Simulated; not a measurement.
Species: neutral cobalt. Configuration: [Ar] 3d7 4s2.

All-electron calculation, Dirac Kohn-Sham, B86b exchange with PBE correlation, spin-unpolarised, spherical densities, finite nucleus; open shells are shared between the two j in proportion to 2j + 1; Fermi nuclear charge, rms radius 3.7875 fm. Program: a radial shooting solver on a logarithmic mesh with Libxc functionals.

Energy parts (hartree):
part                       energy
total                 -1393.48836
kinetic                1414.41490
electron-nucleus      -3340.93752
Hartree                 592.70931
exchange-correlation    -59.67505

Orbitals (lengths in bohr, moments of r in powers of bohr; r(max) is where P^2 peaks):
| orbital | occ. | eigenvalue (hartree) | r(max) | <r^2> | small-component weight |
|---|---|---|---|---|---|
| 1s1/2 | 2 | -279.0380 | 0.03677 | 0.004246 | 9.45e-03 |
| 2s1/2 | 2 | -33.03537 | 0.2131 | 0.07696 | 1.75e-03 |
| 2p1/2 | 2 | -28.65685 | 0.1702 | 0.06106 | 1.74e-03 |
| 2p3/2 | 4 | -28.11188 | 0.1728 | 0.06266 | 1.71e-03 |
| 3s1/2 | 2 | -3.76411 | 0.6685 | 0.6911 | 3.84e-04 |
| 3p1/2 | 2 | -2.45856 | 0.6733 | 0.7737 | 3.41e-04 |
| 3p3/2 | 4 | -2.39042 | 0.6808 | 0.7925 | 3.35e-04 |
| 3d3/2 | 2.8 | -0.30658 | 0.6664 | 1.543 | 2.14e-04 |
| 3d5/2 | 4.2 | -0.29951 | 0.6692 | 1.567 | 2.12e-04 |
| 4s1/2 | 2 | -0.20202 | 2.318 | 9.745 | 3.22e-05 |

The highest occupied level is 4s1/2 at -5.497 eV. Summed over all electrons, <r^2> = 37.03 bohr^2, which gives a Langevin (diamagnetic) susceptibility term of -29.3 x 10^-6 cm^3/mol. For comparison, the ionisation energy in NIST's Atomic Spectra Database is 7.881 eV (measured). In exact Kohn-Sham theory the highest level is minus the ionisation energy, but local and semilocal functionals leave it too shallow, through self-interaction and a potential that decays too fast; potentials with the right tail come closer. The electron density at the nucleus is 1.724e+04 e/bohr^3. The density falls to 0.001 e/bohr^3 at r = 4.38 bohr.

Beside tabulated values, note that spin-unpolarised runs miss the spin-polarisation part of the exchange energy of open shells.

The run behind this needed 0.1 s on one thread (processor not recorded).
